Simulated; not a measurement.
Nudged elastic band run: F2H5OSi2

input.yaml

```yaml
crystal:
  periodic: [false, false, false]
  atoms:
    - { symbol: Si, position_ang: [0.129819, -0.445785, -0.349555] }
    - { symbol: H, position_ang: [0.836513, -1.352444, 0.534477] }
    - { symbol: F, position_ang: [1.144109, 0.250681, -1.362792] }
    - { symbol: O, position_ang: [-0.653261, 0.672569, 0.518623] }
    - { symbol: H, position_ang: [-1.178761, 1.354144, 0.128401] }
    - { symbol: F, position_ang: [-0.894868, -1.247687, -1.270078] }
    - { symbol: Si, position_ang: [-0.473414, 0.76496, 3.996268] }
    - { symbol: H, position_ang: [-1.171204, -0.466427, 3.562677] }
    - { symbol: H, position_ang: [0.886396, 0.844182, 3.4168] }
    - { symbol: H, position_ang: [-0.415228, 0.839406, 5.477176] }
magnetization:
  spin_polarized: true
  initial_magnetization: 1
basis:
  gaussian: { orbitals: def2-SVP }
hamiltonian:
  xc: hf
neb:
  order_check: false
  images: 5
  f_tol: 0.03
  max_iterations: 60
  final_atoms:
    - { symbol: Si, position_ang: [0.34909327, -0.19194213, -0.96532828] }
    - { symbol: H, position_ang: [-0.91984918, 0.85094488, 2.37610016] }
    - { symbol: F, position_ang: [-0.7894922, -1.25865272, -1.31984094] }
    - { symbol: O, position_ang: [-0.28198311, 1.28951483, -0.78570996] }
    - { symbol: H, position_ang: [-0.77548941, 1.54019066, -0.01715899] }
    - { symbol: F, position_ang: [0.94238462, -0.68209225, 0.44450719] }
    - { symbol: Si, position_ang: [-0.23863108, 0.09526782, 3.45731274] }
    - { symbol: H, position_ang: [-0.48111021, -1.3523755, 3.2768427] }
    - { symbol: H, position_ang: [1.20969478, 0.39003158, 3.42956539] }
    - { symbol: H, position_ang: [-0.80451648, 0.53271183, 4.755707] }
  initial_path:
    images:
      - { positions_ang: [[0.129819, -0.445785, -0.349555], [0.836513, -1.352444, 0.534477], [1.144109, 0.250681, -1.362792], [-0.653261, 0.672569, 0.518623], [-1.178761, 1.354144, 0.128401], [-0.894868, -1.247687, -1.270078], [-0.473414, 0.76496, 3.996268], [-1.171204, -0.466427, 3.562677], [0.886396, 0.844182, 3.4168], [-0.415228, 0.839406, 5.477176]] }
      - { positions_ang: [[0.07369744, -0.29233963, -0.23481179], [0.55881193, -0.90384252, 0.9243275], [1.24510335, 0.1639934, -1.09912355], [-0.70713143, 0.91774194, 0.16954645], [-1.37997389, 1.30262564, -0.15770861], [-0.87218767, -1.25202073, -1.02388082], [-0.30007865, 0.50049005, 3.81863316], [-1.01699174, -0.7033307, 3.69353222], [1.06799884, 0.52034471, 3.58311237], [-0.45914719, 0.95993684, 4.97837007]] }
      - { positions_ang: [[0.01757588, -0.13889426, -0.12006859], [0.28111087, -0.45524104, 1.314178], [1.3460977, 0.0773058, -0.83545511], [-0.76100186, 1.16291488, -0.1795301], [-1.58118678, 1.25110727, -0.44381822], [-0.84950733, -1.25635447, -0.77768363], [-0.1267433, 0.2360201, 3.64099833], [-0.86277947, -0.9402344, 3.82438745], [1.24960168, 0.19650743, 3.74942473], [-0.50306638, 1.08046768, 4.47956414]] }
      - { positions_ang: [[-0.03854568, 0.01455111, -0.00532538], [0.0034098, -0.00663956, 1.7040285], [1.44709205, -0.00938179, -0.57178666], [-0.8148723, 1.40808782, -0.52860664], [-1.78239967, 1.19958891, -0.72992784], [-0.826827, -1.2606882, -0.53148645], [0.04659205, -0.02844985, 3.46336349], [-0.70856721, -1.1771381, 3.95524267], [1.43120453, -0.12732986, 3.9157371], [-0.54698556, 1.20099852, 3.98075821]] }
      - { positions_ang: [[0.09066731, -0.05427997, -0.32532635], [-0.30434319, 0.27922192, 1.92805239], [0.70156396, -0.42580544, -0.82113809], [-0.63724257, 1.36856349, -0.61430775], [-1.44676292, 1.31312283, -0.49233822], [-0.23708979, -1.06782288, -0.20615524], [-0.04848233, 0.01278937, 3.46134657], [-0.63274821, -1.23555057, 3.72910935], [1.35736794, 0.04512396, 3.75367986], [-0.6328292, 0.97823629, 4.23907448]] }
      - { positions_ang: [[0.21988029, -0.12311105, -0.64532732], [-0.61209619, 0.5650834, 2.15207627], [-0.04396412, -0.84222908, -1.07048952], [-0.45961284, 1.32903916, -0.70000885], [-1.11112616, 1.42665674, -0.25474861], [0.35264741, -0.87495756, 0.11917598], [-0.1435567, 0.0540286, 3.45932966], [-0.55692921, -1.29396303, 3.50297602], [1.28353136, 0.21757777, 3.59162262], [-0.71867284, 0.75547406, 4.49739074]] }
      - { positions_ang: [[0.34909327, -0.19194213, -0.96532828], [-0.91984918, 0.85094488, 2.37610016], [-0.7894922, -1.25865272, -1.31984094], [-0.28198311, 1.28951483, -0.78570996], [-0.77548941, 1.54019066, -0.01715899], [0.94238462, -0.68209225, 0.44450719], [-0.23863108, 0.09526782, 3.45731274], [-0.48111021, -1.3523755, 3.2768427], [1.20969478, 0.39003158, 3.42956539], [-0.80451648, 0.53271183, 4.755707]] }
```

Run as:

```bash
$ dft run input.yaml --threads 2 --pin off --max-ram 3072MiB --backend cpu --events-out ev --progress --plain --runs-dir out
```

Output, in part (warnings, iteration lines):

```
NEB end point (image 0): max|allowed force component| = 2.509e-2 eV/Å (the criterion of neb.relax_end_points is 1.000e-2)
WARN: NEB end point (image 6): max|allowed force component| = 3.219e-2 eV/Å (the criterion of neb.relax_end_points is 1.000e-2). That is over neb.f_tol: it is no minimum, so the barrier can be far off. Relax it first
NEB iter   1: max|band force component| = 3.137e2 eV/Å  barrier→ = 84.6400 eV  barrier← = 84.1881 eV  Δτ_max = 0.1937 Å  (248 SCF iters)
NEB iter   2: max|band force component| = 1.716e2 eV/Å  barrier→ = 54.7121 eV  barrier← = 54.2603 eV  Δτ_max = 0.2000 Å  (157 SCF iters)
NEB iter   3: max|band force component| = 7.121e1 eV/Å  barrier→ = 22.0181 eV  barrier← = 21.5662 eV  Δτ_max = 0.2000 Å  (172 SCF iters)
NEB iter   4: max|band force component| = 3.964e1 eV/Å  barrier→ = 10.9696 eV  barrier← = 10.5177 eV  Δτ_max = 0.1967 Å  (164 SCF iters)
NEB iter   5: max|band force component| = 2.027e1 eV/Å  barrier→ = 4.6148 eV  barrier← = 4.1629 eV  Δτ_max = 0.2000 Å  (164 SCF iters)
NEB iter   6: max|band force component| = 9.371e0 eV/Å  barrier→ = 2.2338 eV  barrier← = 1.7819 eV  Δτ_max = 0.1951 Å  (163 SCF iters)
NEB iter   7: max|band force component| = 2.468e0 eV/Å  barrier→ = 1.2524 eV  barrier← = 0.8006 eV  Δτ_max = 0.2000 Å  (175 SCF iters)
NEB iter   8: max|band force component| = 1.876e0 eV/Å  barrier→ = 0.8772 eV  barrier← = 0.4254 eV  Δτ_max = 0.2000 Å  (173 SCF iters)
NEB iter   9: max|band force component| = 2.747e0 eV/Å  barrier→ = 0.7509 eV  barrier← = 0.2991 eV  Δτ_max = 0.1002 Å  (169 SCF iters)
NEB iter  10: max|band force component| = 1.256e0 eV/Å  barrier→ = 0.6462 eV  barrier← = 0.1944 eV  Δτ_max = 0.1364 Å  (170 SCF iters)
NEB iter  11: max|band force component| = 6.586e-1 eV/Å  barrier→ = 0.6091 eV  barrier← = 0.1572 eV  Δτ_max = 0.1985 Å  (169 SCF iters)
NEB iter  12: max|band force component| = 6.767e-1 eV/Å  barrier→ = 0.5554 eV  barrier← = 0.1036 eV  Δτ_max = 0.1002 Å  (166 SCF iters)
NEB iter  13: max|band force component| = 2.922e-1 eV/Å  barrier→ = 0.5170 eV  barrier← = 0.0651 eV  CI = image 4  Δτ_max = 0.2000 Å  (165 SCF iters)
NEB iter  14: max|band force component| = 1.016e0 eV/Å  barrier→ = 0.6182 eV  barrier← = 0.1663 eV  CI = image 4  Δτ_max = 0.1009 Å  (176 SCF iters)
NEB iter  15: max|band force component| = 1.295e0 eV/Å  barrier→ = 0.6128 eV  barrier← = 0.1610 eV  CI = image 4  Δτ_max = 0.1006 Å  (166 SCF iters)
NEB iter  16: max|band force component| = 1.121e0 eV/Å  barrier→ = 0.5892 eV  barrier← = 0.1374 eV  CI = image 4  Δτ_max = 0.2000 Å  (170 SCF iters)
NEB iter  17: max|band force component| = 4.241e-1 eV/Å  barrier→ = 0.5655 eV  barrier← = 0.1136 eV  CI = image 4  Δτ_max = 0.1993 Å  (179 SCF iters)
NEB iter  18: max|band force component| = 7.073e-1 eV/Å  barrier→ = 0.6254 eV  barrier← = 0.1735 eV  CI = image 4  Δτ_max = 0.1910 Å  (183 SCF iters)
NEB iter  19: max|band force component| = 9.993e-1 eV/Å  barrier→ = 0.7024 eV  barrier← = 0.2506 eV  CI = image 4  Δτ_max = 0.2000 Å  (184 SCF iters)
NEB iter  20: max|band force component| = 1.137e0 eV/Å  barrier→ = 0.7649 eV  barrier← = 0.3131 eV  CI = image 4  Δτ_max = 0.1953 Å  (179 SCF iters)
NEB iter  21: max|band force component| = 1.223e0 eV/Å  barrier→ = 0.7454 eV  barrier← = 0.2935 eV  CI = image 4  Δτ_max = 0.1010 Å  (190 SCF iters)
NEB iter  22: max|band force component| = 1.018e0 eV/Å  barrier→ = 0.7199 eV  barrier← = 0.2680 eV  CI = image 4  Δτ_max = 0.1989 Å  (187 SCF iters)
NEB iter  23: max|band force component| = 9.557e-1 eV/Å  barrier→ = 0.7060 eV  barrier← = 0.2541 eV  CI = image 4  Δτ_max = 0.1979 Å  (180 SCF iters)
NEB iter  24: max|band force component| = 1.068e0 eV/Å  barrier→ = 0.7026 eV  barrier← = 0.2507 eV  CI = image 4  Δτ_max = 0.1962 Å  (179 SCF iters)
NEB iter  25: max|band force component| = 1.203e0 eV/Å  barrier→ = 0.6873 eV  barrier← = 0.2354 eV  CI = image 4  Δτ_max = 0.1987 Å  (183 SCF iters)
NEB iter  26: max|band force component| = 1.413e0 eV/Å  barrier→ = 0.7240 eV  barrier← = 0.2721 eV  CI = image 4  Δτ_max = 0.1954 Å  (184 SCF iters)
NEB iter  27: max|band force component| = 3.180e0 eV/Å  barrier→ = 0.9861 eV  barrier← = 0.5342 eV  CI = image 3  Δτ_max = 0.1003 Å  (184 SCF iters)
NEB iter  28: max|band force component| = 2.042e0 eV/Å  barrier→ = 0.8439 eV  barrier← = 0.3921 eV  CI = image 3  Δτ_max = 0.2000 Å  (173 SCF iters)
NEB iter  29: max|band force component| = 1.163e0 eV/Å  barrier→ = 0.6266 eV  barrier← = 0.1747 eV  CI = image 3  Δτ_max = 0.1991 Å  (177 SCF iters)
NEB iter  30: max|band force component| = 1.641e0 eV/Å  barrier→ = 0.5986 eV  barrier← = 0.1467 eV  CI = image 4  Δτ_max = 0.1999 Å  (176 SCF iters)
NEB iter  31: max|band force component| = 7.720e-1 eV/Å  barrier→ = 0.6631 eV  barrier← = 0.2112 eV  CI = image 4  Δτ_max = 0.1971 Å  (176 SCF iters)
NEB iter  32: max|band force component| = 1.178e0 eV/Å  barrier→ = 0.7015 eV  barrier← = 0.2497 eV  CI = image 4  Δτ_max = 0.0992 Å  (165 SCF iters)
NEB iter  33: max|band force component| = 1.170e0 eV/Å  barrier→ = 0.7204 eV  barrier← = 0.2685 eV  CI = image 4  Δτ_max = 0.1997 Å  (166 SCF iters)
NEB iter  34: max|band force component| = 1.248e0 eV/Å  barrier→ = 0.7148 eV  barrier← = 0.2630 eV  CI = image 4  Δτ_max = 0.1991 Å  (159 SCF iters)
NEB iter  35: max|band force component| = 1.261e0 eV/Å  barrier→ = 0.6987 eV  barrier← = 0.2468 eV  CI = image 4  Δτ_max = 0.1989 Å  (166 SCF iters)
NEB iter  36: max|band force component| = 1.242e0 eV/Å  barrier→ = 0.6856 eV  barrier← = 0.2338 eV  CI = image 4  Δτ_max = 0.1990 Å  (162 SCF iters)
NEB iter  37: max|band force component| = 1.186e0 eV/Å  barrier→ = 0.6822 eV  barrier← = 0.2303 eV  CI = image 4  Δτ_max = 0.1989 Å  (161 SCF iters)
NEB iter  38: max|band force component| = 1.108e0 eV/Å  barrier→ = 0.6806 eV  barrier← = 0.2287 eV  CI = image 4  Δτ_max = 0.2000 Å  (169 SCF iters)
NEB iter  39: max|band force component| = 1.040e0 eV/Å  barrier→ = 0.6838 eV  barrier← = 0.2319 eV  CI = image 4  Δτ_max = 0.2000 Å  (177 SCF iters)
NEB iter  40: max|band force component| = 1.042e0 eV/Å  barrier→ = 0.7002 eV  barrier← = 0.2483 eV  CI = image 4  Δτ_max = 0.1983 Å  (186 SCF iters)
NEB iter  41: max|band force component| = 1.189e0 eV/Å  barrier→ = 0.7165 eV  barrier← = 0.2646 eV  CI = image 4  Δτ_max = 0.1981 Å  (175 SCF iters)
NEB iter  42: max|band force component| = 1.356e0 eV/Å  barrier→ = 0.7362 eV  barrier← = 0.2844 eV  CI = image 4  Δτ_max = 0.1992 Å  (173 SCF iters)
NEB iter  43: max|band force component| = 1.500e0 eV/Å  barrier→ = 0.7490 eV  barrier← = 0.2972 eV  CI = image 4  Δτ_max = 0.2000 Å  (176 SCF iters)
NEB iter  44: max|band force component| = 1.618e0 eV/Å  barrier→ = 0.7574 eV  barrier← = 0.3056 eV  CI = image 4  Δτ_max = 0.2000 Å  (170 SCF iters)
NEB iter  45: max|band force component| = 1.718e0 eV/Å  barrier→ = 0.7585 eV  barrier← = 0.3066 eV  CI = image 4  Δτ_max = 0.1004 Å  (185 SCF iters)
NEB iter  46: max|band force component| = 1.766e0 eV/Å  barrier→ = 0.7598 eV  barrier← = 0.3079 eV  CI = image 4  Δτ_max = 0.2000 Å  (171 SCF iters)
NEB iter  47: max|band force component| = 1.946e0 eV/Å  barrier→ = 0.7819 eV  barrier← = 0.3301 eV  CI = image 4  Δτ_max = 0.2000 Å  (178 SCF iters)
NEB iter  48: max|band force component| = 2.255e0 eV/Å  barrier→ = 0.8194 eV  barrier← = 0.3676 eV  CI = image 4  Δτ_max = 0.2000 Å  (180 SCF iters)
NEB iter  49: max|band force component| = 2.317e0 eV/Å  barrier→ = 0.8155 eV  barrier← = 0.3636 eV  CI = image 4  Δτ_max = 0.1970 Å  (183 SCF iters)
NEB iter  50: max|band force component| = 2.192e0 eV/Å  barrier→ = 0.7855 eV  barrier← = 0.3336 eV  CI = image 4  Δτ_max = 0.2000 Å  (177 SCF iters)
NEB iter  51: max|band force component| = 1.976e0 eV/Å  barrier→ = 0.7472 eV  barrier← = 0.2953 eV  CI = image 4  Δτ_max = 0.2000 Å  (171 SCF iters)
NEB iter  52: max|band force component| = 1.594e0 eV/Å  barrier→ = 0.6880 eV  barrier← = 0.2361 eV  CI = image 4  Δτ_max = 0.2000 Å  (169 SCF iters)
NEB iter  53: max|band force component| = 1.024e0 eV/Å  barrier→ = 0.6317 eV  barrier← = 0.1798 eV  CI = image 4  Δτ_max = 0.2000 Å  (174 SCF iters)
NEB iter  54: max|band force component| = 6.009e-1 eV/Å  barrier→ = 0.5898 eV  barrier← = 0.1380 eV  CI = image 4  Δτ_max = 0.2000 Å  (169 SCF iters)
NEB iter  55: max|band force component| = 5.015e-1 eV/Å  barrier→ = 0.5798 eV  barrier← = 0.1280 eV  CI = image 4  Δτ_max = 0.1656 Å  (172 SCF iters)
NEB iter  56: max|band force component| = 5.515e-1 eV/Å  barrier→ = 0.5682 eV  barrier← = 0.1164 eV  CI = image 4  Δτ_max = 0.0749 Å  (170 SCF iters)
NEB iter  57: max|band force component| = 4.819e-1 eV/Å  barrier→ = 0.5594 eV  barrier← = 0.1075 eV  CI = image 4  Δτ_max = 0.2000 Å  (168 SCF iters)
NEB iter  58: max|band force component| = 3.029e-1 eV/Å  barrier→ = 0.5362 eV  barrier← = 0.0843 eV  CI = image 4  Δτ_max = 0.1976 Å  (166 SCF iters)
NEB iter  59: max|band force component| = 1.763e-1 eV/Å  barrier→ = 0.5205 eV  barrier← = 0.0687 eV  CI = image 4  Δτ_max = 0.1366 Å  (166 SCF iters)
NEB iter  60: max|band force component| = 1.672e-1 eV/Å  barrier→ = 0.5114 eV  barrier← = 0.0595 eV  CI = image 4  Δτ_max = 0.0688 Å  (167 SCF iters)
Error: NEB band did not converge after 60 iterations: max|band force component| = 1.67e-1 eV/Å (threshold 3.0e-2); raise `neb.max_iterations` in a new run, which can start from the last band evaluated (`neb.initial_path`, with `crystal.atoms` and `neb.final_atoms` set to its first and last images), …
```

It did not converge within its limit. The band didn't meet its force threshold, so its energies are provisional: the largest band force was still 0.17 eV/Å, and over the last iterations the top moved between 0.51 and 0.54 eV. Neighbouring images lie up to 4.0 Å apart, so the band is torn or far too coarse.

Final band (atoms are numbered from 1 in the order of the input):

```csv
image,path coordinate (Å),energy (eV),Si1–H2 (Å),H2–Si7 (Å)
0,0.00,0.00,1.45,4.26
1,3.95,0.01,1.45,4.92
2,7.91,0.04,1.45,3.71
3,11.87,0.02,1.45,3.90
4,15.82,0.51,4.82,1.47
5,19.55,0.49,4.85,1.48
6,23.28,0.45,3.72,1.48
```

Time of the run: 7.5 min on 2 threads of Arm Neoverse V1, on a shared host, peak memory 0.28 GiB.
